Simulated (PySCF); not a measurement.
Cu(NH3)(vinyl), C2H6CuN (singlet state).
Structure used (PBE0-D3(BJ)/def2-SVP), in Å, numbered top down from 1:
```xyz
10
C2H6CuN angstrom
Cu    -0.0712   -0.3383    0.3954
N     -0.0748   -0.3368    2.3715
H     -0.4046   -1.2223    2.7588
H     -0.6760    0.3956    2.7512
H      0.8610   -0.1777    2.7481
C     -0.0653   -0.3194   -1.4875
C      0.2064    0.7414   -2.2654
H     -0.3053   -1.2405   -2.0470
H      0.4625    1.7277   -1.8556
H      0.1919    0.6936   -3.3652
```

Lines to be assigned: C 1s: 288.28 (area 1), 288.65 (area 1) eV; N 1s: 407.53 eV; Cu 2p3/2: 937.22 eV.

Level of theory: delta-SCF UKS SCAN, pcX-2 on the ionised atom (unc-x2c-TZVPall on a metal), pcseg-1 elsewhere, spin-free X2C in PySCF 2.14.0. Isolated species at its PBE0-D3(BJ)/def2-SVP geometry, gas phase. Metal 2p energies of this one-determinant scheme are less reliable than its 1s energies.

Question: Assign the C 1s lines to atoms.

Answer: 288.28 eV: C6 (carbon bonded to C, Cu and H); 288.65 eV: C7 (carbon bonded to C and 2 H). The listed C 1s values span 0.37 eV, from C6 (bonded to C, H and Cu) to C7 (bonded to C and 2 H).

Bonded neighbours of each site: Cu1: N and C; N2: 3 H and Cu; C6: C, H and Cu; C7: C and 2 H.

Question: What is the longest wavelength that can ionise Cu 2p3/2 of Cu1 vertically?

Answer: λ = hc/E = 12398.42 eV Å / 937.22 eV = 13.229 Å.

The unrestricted hole states depart most from a pure doublet (⟨S²⟩ = 0.75; over 0.85 named) for C 1s of C6 (0.87), which makes this value less certain. Spin–orbit and ligand-field terms were added within each 2p shell after the spin-free SCF. 2p1/2 minus 2p3/2 (ligand field included): Cu 20.66 eV. Satellites of the metal's 2p lines aren't described.

Time and hardware: the PySCF run behind this (10 atoms in its input) needed 66 s of wall time on one thread of Intel Xeon at 2.5 GHz, with a peak memory of 0.51 GiB. The host was shared, so the time is rough.
